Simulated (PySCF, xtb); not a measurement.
C3H4ClF, SMILES C/C=C(\F)Cl.

xtb 6.7.1 with GFN2-xTB at its own geometry gives an orbital gap of 4.76 eV and a dipole moment of 2.41 D.

Geometry: B3LYP-D3(BJ)/def2-SVP.

Task: What does PBE/def2-TZVP (PySCF) give? (The exact figures need the calculation; the answer reports its results.)

Result: gap 5.15 eV (levels -5.97 and -0.82 eV), dipole 1.60 D.
